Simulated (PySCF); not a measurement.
**A series of derivatives of [SiH3]n1cccc1**

Parent skeleton `[SiH3:1][n:2]1[cH:3][cH:4][cH:5][cH:6]1`; one hydrogen on atom 1 is replaced by X. Hydrogens on one atom are averaged.

Gas phase, relativity neglected, one computed conformer, averaged over atoms made equivalent by symmetry, fast rotation or ring inversion. GIAO PBE0/pcSseg-1 shieldings; structure optimised with GFN2-xTB; PySCF 2.14.

Referencing at the same level of theory: TMS for ²⁹Si (σ = 349.16 ppm) and ¹³C (σ = 186.93 ppm) and ¹H (σ = 31.72 ppm); NH3 for ¹⁵N (σ = 267.73 ppm).

Parent (X = H): Si1 -50.7, N2 162.5, C3/C6 128.2, C4/C5 118.2, H(Si1) 5.10, H(C3)/H(C6) 6.71, H(C4)/H(C5) 6.62 ppm. Effects are Δδ = δ(X) − δ(H), positive for deshielding.

Known members:
| X | Si1 | N2 | C3/C6 | C4/C5 | H(Si1) | H(C3)/H(C6) | H(C4)/H(C5) |
| --- | --- | --- | --- | --- | --- | --- | --- |
| vinyl | +12.7 | +10.6 | -0.5 | -0.3 | +0.30 | +0.04 | +0.01 |
| N=CH2 | +13.0 | +14.7 | -1.1 | -0.7 | +0.58 | +0.29 | +0.00 |
| CHF2 | +11.4 | -0.9 | -1.2 | +0.8 | +0.10 | +0.07 | +0.09 |
| CONH2 | -3.5 | +8.6 | -0.4 | +0.8 | +0.03 | +0.08 | +0.11 |
| CH2OCH3 | +13.8 | +2.2 | -2.1 | -0.5 | +0.41 | -0.22 | -0.03 |

Four more derivatives gave (Δδ, ppm):
```json
{"compound": "1", "Si1": "-7.2", "N2": "+11.1", "C3/C6": "-0.9", "C4/C5": "-0.7", "H(Si1)": "+0.20", "H(C3)/H(C6)": "+0.04", "H(C4)/H(C5)": "-0.04"}
{"compound": "2", "Si1": "+20.4", "N2": "+5.2", "C3/C6": "-4.0", "C4/C5": "-0.2", "H(Si1)": "+0.58", "H(C3)/H(C6)": "+0.10", "H(C4)/H(C5)": "+0.04"}
{"compound": "3", "Si1": "+31.4", "N2": "+7.6", "C3/C6": "-1.9", "C4/C5": "+0.5", "H(Si1)": "+0.51", "H(C3)/H(C6)": "+0.19", "H(C4)/H(C5)": "+0.05"}
{"compound": "4", "Si1": "+7.8", "N2": "-5.1", "C3/C6": "-0.8", "C4/C5": "+1.3", "H(Si1)": "+0.15", "H(C3)/H(C6)": "+0.16", "H(C4)/H(C5)": "+0.11"}
```

Their substituents are CF3, OCOCH3, SCH3, propynyl. Which is which?

## Answers

1: X = propynyl (CC#C[SiH2]n1cccc1); 2: X = OCOCH3 (CC(=O)O[SiH2]n1cccc1); 3: X = SCH3 (CS[SiH2]n1cccc1); 4: X = CF3 (FC(F)(F)[SiH2]n1cccc1).

Experimental scales use liquid or dissolved standards, which lie at an offset from isolated NH3 (liquid NH3: subtract about 20 ppm). Unscaled 15N shifts of sp2 nitrogen come out 20 to 40 ppm too high even then.

Timing: 10 timed runs behind this (PBE0/pcSseg-1 NMR shielding; inputs of 13 to 20 atoms) took 11 to 78 s of wall time each (median 49 s), on one thread of various Arm Neoverse processors (where recorded). Some hosts were shared, so the times are rough.
